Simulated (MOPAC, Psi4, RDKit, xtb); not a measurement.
Internal rotation in SMILES c1coc(-c2ccc(-c3ccco3)o2)c1 (C₁₂H₈O₃). Scanned: dihedral O3–C4–C5–O14; all other coordinates were relaxed at GFN2-xTB. Points at φ and −φ are mirror images.

Atom numbering (GFN2-xTB optimised geometry, Å):
```
23

C     -4.1171    -0.8136    -1.1106
C     -4.5563    -0.1396    -0.0120
O     -3.5228     0.3173     0.7149
C     -2.3916    -0.0653     0.0795
C     -1.1232     0.2927     0.6429
C     -0.8146     0.9986     1.7831
C      0.5880     1.0498     1.8473
C      1.0500     0.3721     0.7425
C      2.3870     0.1090     0.2981
C      2.8549    -0.5666    -0.8034
C      4.2631    -0.5084    -0.7279
C      4.5507     0.1921     0.4038
O      3.4251     0.5705     1.0323
O      0.0101    -0.0889     0.0090
C     -2.7073    -0.7694    -1.0577
H     -4.7195    -1.2818    -1.8617
H     -5.5415     0.0761     0.3509
H     -1.5161     1.4188     2.4737
H      1.1910     1.5177     2.5977
H      2.2590    -1.0367    -1.5576
H      4.9635    -0.9293    -1.4197
H      5.4807     0.4774     0.8539
H     -2.0130    -1.1927    -1.7532
```

Levels: GFN1-xTB // GFN2-xTB (xtb); MMFF94 // GFN2-xTB (RDKit); PM3, restricted, heats of formation // GFN2-xTB (MOPAC); UFF // GFN2-xTB (RDKit); PBE0-D3(BJ)/def2-SVP // GFN2-xTB (Psi4); PBE-D3(BJ)/def2-SVP // GFN2-xTB (Psi4).

Energies in kcal/mol, each method relative to its own lowest point.

```tsv
φ / °	GFN1-xTB	MMFF94	PM3	UFF	PBE0-D3(BJ)/def2-SVP	PBE-D3(BJ)/def2-SVP
-165	0.5	0.4	0.3	1.9	0.4	0.4
-150	1.7	1.5	0.7	3.2	1.5	1.6
-135	3.6	3.2	1.3	5.3	3.0	3.2
-120	5.5	5.2	1.9	7.7	4.6	4.9
-105	7.0	6.9	2.2	9.7	5.7	6.2
-90	7.6	7.6	2.4	10.1	6.1	6.6
-75	7.2	7.1	2.2	8.6	5.4	5.9
-60	6.0	5.7	1.8	6.1	4.2	4.6
-45	4.6	4.3	1.1	3.6	3.2	3.4
-30	3.2	3.0	0.5	1.7	2.3	2.4
-15	2.3	2.2	0.1	0.4	1.9	1.8
0	2.0	2.0	0.0	0.0	1.7	1.7
15	2.3	2.2	0.1	0.4	1.9	1.8
30	3.2	3.0	0.5	1.7	2.3	2.4
45	4.6	4.3	1.1	3.6	3.2	3.4
60	6.0	5.7	1.8	6.1	4.2	4.6
75	7.2	7.1	2.2	8.6	5.4	5.9
90	7.6	7.6	2.4	10.1	6.1	6.6
105	7.0	6.9	2.2	9.7	5.7	6.2
120	5.5	5.2	1.9	7.7	4.6	4.9
135	3.6	3.2	1.3	5.3	3.0	3.2
150	1.7	1.5	0.7	3.2	1.5	1.6
165	0.5	0.4	0.3	1.9	0.4	0.4
180	0.0	0.0	0.2	1.4	0.0	0.0
```

Root-mean-square difference from the PBE-D3(BJ)/def2-SVP profile, itself a level with limits, after the best constant shift (kcal/mol): GFN1-xTB 0.5, MMFF94 0.4, PM3 1.3, UFF 1.6, PBE0-D3(BJ)/def2-SVP 0.2.
